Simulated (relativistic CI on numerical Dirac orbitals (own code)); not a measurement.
## Lv69+: sensitivity of the levels to the model

Base calculation: Dirac-Coulomb-Breit CI, KLI orbitals optimised for each configuration, model QED, unscaled Slater integrals.

Configuration list (outside the closed core [Ar] 3d10): 4s2 4p6 4d10 4f, 4s2 4p6 4d9 4f2, 4s2 4p5 4d10 4f2, 4s2 4p6 4d10 5s, 4s2 4p6 4d10 5p, 4s2 4p6 4d9 4f 5s, 4s 4p6 4d10 4f2, 4s2 4p6 4d10 5d, 4s2 4p6 4d9 4f 5p, 4s2 4p6 4d10 5f, 4s2 4p6 4d10 5g, 4s2 4p5 4d10 4f 5s, 4s2 4p6 4d10 6s, 4s2 4p6 4d9 4f 5f, 4s2 4p6 4d10 6p, 4s2 4p6 4d10 6d, 4s2 4p6 4d10 6f, 4s 4p6 4d10 5s2, 4s2 4p5 4d10 4f 5d, 4s2 4p6 4d10 7s. Double excitations out of closed p, d and f shells are left out; levels of such configurations are missing from the list, as are those of other unlisted configurations, and high levels can miss mixing partners.

The lowest level and the first level of each name with at least 55 % of one term (blank where a level has no safe partner in the second run):

```tsv
Level	Base (eV)	Shift (eV)
4s2 4p6 4d10 4f 2F°_5/2	0.000	0.000
4s2 4p6 4d10 4f 2F°_7/2	56.384	-0.002
4s2 4p6 4d9 4f2 4F_3/2	405.525	-0.151
4s2 4p6 4d9 4f2 4K_15/2	462.884	-0.221
4s2 4p6 4d9 4f2 2L_17/2	471.224	-0.208
4s2 4p6 4d9 4f2 2K_15/2	487.325	-0.201
4s2 4p6 4d9 4f2 2I_13/2	489.516	-0.115
4s2 4p6 4d9 4f2 4K_17/2	518.743	-0.220
4s2 4p6 4d9 4f2 4I_15/2	529.272	-0.214
```

At this charge energies of transitions that change n are usually good to better than 1 %, and those within a shell (Δn = 0) to a few per cent.

Question: One thing was changed in a second run, which moved the levels as shown. Which?
A. QED terms removed
B. Breit term removed
C. configuration mixing switched off

Answer: C. Configuration mixing switched off. Without mixing, levels that were pushed by configurations of the same parity and J return to their single-configuration places.

LS names give the leading component of a level, which can be under half, so a name can repeat, a term be missing and a line seem to break the LS rules.

Time and hardware: of two timed runs behind this, the shorter took 1.8 s of wall time and the longer 1.9 s, on one thread of Arm Neoverse V1. The hosts were shared with other jobs.
